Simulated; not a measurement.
Reactions of `C[N](C)[Zr]([Cl])([N](C)C)[N](C)C`.

Isolated molecules relaxed with PBE0-D4/def2-TZVP; ΔE leaves out vibrations. CBS: MP2 limit from def2 TZ/QZ plus the TZ coupled-cluster correction, frozen cores. This one scheme is used for every species. Elements past krypton have def2 core potentials. For Br, I, In, Li, Zr outer-core shells are correlated without core-valence functions, which leaves a few kJ/mol of doubt a bond. Scalar relativity is left out up to krypton. One conformer a species, not always the lowest.

| reaction | CCSD(T)/CBS(def2) (kJ/mol) |
| --- | --- |
| `C[N](C)[Zr]([Cl])([N](C)C)[N](C)C` + H–F → `C[N](C)[Zr]([F])([N](C)C)[N](C)C` + HCl | 13 |
| `C[N](C)[Zr]([Cl])([N](C)C)[N](C)C` + HBr → `C[N](C)[Zr]([Cl])([Br])[N](C)C` + dimethylamine | ? |
| `C[N](C)[Zr]([Cl])([N](C)C)[N](C)C` + HI → `C[N](C)[Zr]([I])([N](C)C)[N](C)C` + HCl | ? |
| `C[N](C)[Zr]([Cl])([N](C)C)[N](C)C` + `[OH][In]([Cl])[Br]` → `C[N](C)[Zr]([Cl])([Br])[N](C)C` + `C[N](C)[In]([OH])[Cl]` | 11 |
| `C[N](C)[Zr]([Cl])([N](C)C)[N](C)C` + `ClB(Cl)I` → `C[N](C)[Zr]([I])([N](C)C)[N](C)C` + boron trichloride | -28 |
| `C[N](C)[Zr]([Cl])([N](C)C)[N](C)C` + H₂O → `C[N](C)[Zr]([OH])([N](C)C)[N](C)C` + HCl | 70 |
| `C[N](C)[Zr]([Cl])([N](C)C)[N](C)C` + `[Li][OH]` → `C[N](C)[Zr]([OH])([N](C)C)[N](C)C` + `[Li][Cl]` | -41 |

**Question.** Fill in the missing values. (Best estimate.)

**Answer.** The calculation gave: `C[N](C)[Zr]([Cl])([N](C)C)[N](C)C` + HBr → `C[N](C)[Zr]([Cl])([Br])[N](C)C` + dimethylamine: -104.2 kJ/mol; `C[N](C)[Zr]([Cl])([N](C)C)[N](C)C` + HI → `C[N](C)[Zr]([I])([N](C)C)[N](C)C` + HCl: -8.5 kJ/mol.

Largest T1 diagnostic: 0.015, for `C[N](C)[Zr]([Cl])([N](C)C)[N](C)C`.

Wall-clock times of runs on species here (2 to 30 atoms): PBE0-D4/def2-TZVP vibrational analysis (11 runs), 0.8 s to 3.8 min each on 2 to 4 threads; PBE0-D4/def2-TZVP relaxation (17 runs), 0.65 s to 1.7 min each on 2 to 11 threads, plus one NVIDIA H100 GPU for 6 of the runs. They ran on AMD EPYC 7R13 or Arm Neoverse V1 (where recorded). Some hosts and some GPUs were shared, and the program was a development build.
